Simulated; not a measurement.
Pr, 59 electrons, occupied as [Xe] 4f3 6s2. Calculated with a radial shooting solver on a logarithmic mesh with Libxc functionals: non-relativistic Kohn-Sham, TASK exchange with Perdew-Wang LDA correlation, spin-unpolarised, spherical densities, point nucleus; meta-GGA in the generalised Kohn-Sham scheme; relativity is left out, which matters for an element this heavy.

Normalised radial functions P(r) = r R(r), r in bohr:

```
   r/bohr * 4p, o 6s (the largest magnitude, 1.42, reaches the edge; | marks zero, & curves that meet)
 0.002163                             &
 0.003468                             &
  0.00556                             o*
 0.008913                             |&
  0.01418                             |o *
  0.02273                             o    *
  0.03644                             o        *
  0.05795                            o|         *
   0.0929                            o|    *
   0.1489                   *         |o
   0.2388               *             | o
   0.3798                            o|        *
   0.6088                           o |                          *
   0.9761                             |  o           *
    1.552                             | *o
    2.489                         o   *
     3.99                    o        *
    6.397                      o      *
    10.17                           o *
    16.31                             &
```

4p: eigenvalue -214.10 eV, 2 radial nodes at r = 0.110, 0.331 bohr, <r> = 0.675 bohr, 90 % of the charge inside 0.982 bohr. 6s: eigenvalue -3.396 eV, 5 radial nodes at r = 0.0329, 0.126, 0.324, 0.756, 1.92 bohr, <r> = 5.12 bohr, 90 % of the charge inside 7.39 bohr.

Time and hardware: the run behind this took 0.15 s of wall time on one thread (processor not recorded).
